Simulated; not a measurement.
The numbers below are computed, except where a source is named.
The lawrencium ion Lr+, 102 electrons, occupied as [Rn] 5f12 6d2 7s2 (not the ground configuration). Level of theory: scalar-relativistic Kohn-Sham, r2SCAN, spin-polarised, spherical densities, finite nucleus; open shells are filled with parallel spins first (spin-orbit coupling, left out, can overturn this in heavy ions); meta-GGA in the generalised Kohn-Sham scheme; Fermi nuclear charge, rms radius 5.95 fm (estimated from 0.836 A^(1/3) + 0.57 fm) (a radial shooting solver on a logarithmic mesh with Libxc functionals). Some entries of the table are withheld. Estimate them.

orbital,occ.,eigenvalue (Ry),<r^2> (bohr^2)
1s down,1,-11313.58,0.0001869
1s up,1,-11313.58,0.0001869
2s up,1,-2217.973,0.002747
2s down,1,-2217.968,0.002747
2p up,3,-1756.839,0.002641
2p down,3,-1756.835,0.002641
3s up,1,-581.9623,0.01766
3s down,1,-581.9244,0.01766
3p up,3,-456.7941,0.01999
3p down,3,-456.7527,0.01999
3d up,5,-366.5613,0.01687
3d down,5,-366.5273,0.01687
4s up,1,-159.4650,0.07964
4s down,1,-159.4456,0.07966
4p up,3,-118.6847,0.09632
4p down,3,-118.6736,0.09633
4d up,5,-84.12349,0.1041
4d down,5,-84.10807,0.1041
4f up,7,-49.92322,0.09725
4f down,7,-49.89004,0.09722
5s up,1,-38.64511,0.3222
5s down,1,-38.54089,0.3216
5p up,3,-25.52920,0.4179
5p down,3,-25.39342,0.4173
5d up,5,-13.45850,0.5538
5d down,5,-13.30722,0.5535
6s up,1,-6.59862,1.490
6s down,1,-6.46670,1.486
6p up,3,(1),(2)
6p down,3,(3),(4)
5f up,7,-2.33547,1.048
5f down,5,-2.18241,1.048
7s up,1,(5),9.613
7s down,1,(6),10.56
6d up,2,-0.84957,5.989
6d down,0,-0.71051,6.478

Answer. 
(1) 6p up eigenvalue (Ry): -3.38628
(2) 6p up <r^2> (bohr^2): 2.363
(3) 6p down eigenvalue (Ry): -3.24523
(4) 6p down <r^2> (bohr^2): 2.346
(5) 7s up eigenvalue (Ry): -1.00413
(6) 7s down eigenvalue (Ry): -0.91009

The run behind this took 0.5 s (wall time) on one thread (processor not recorded).
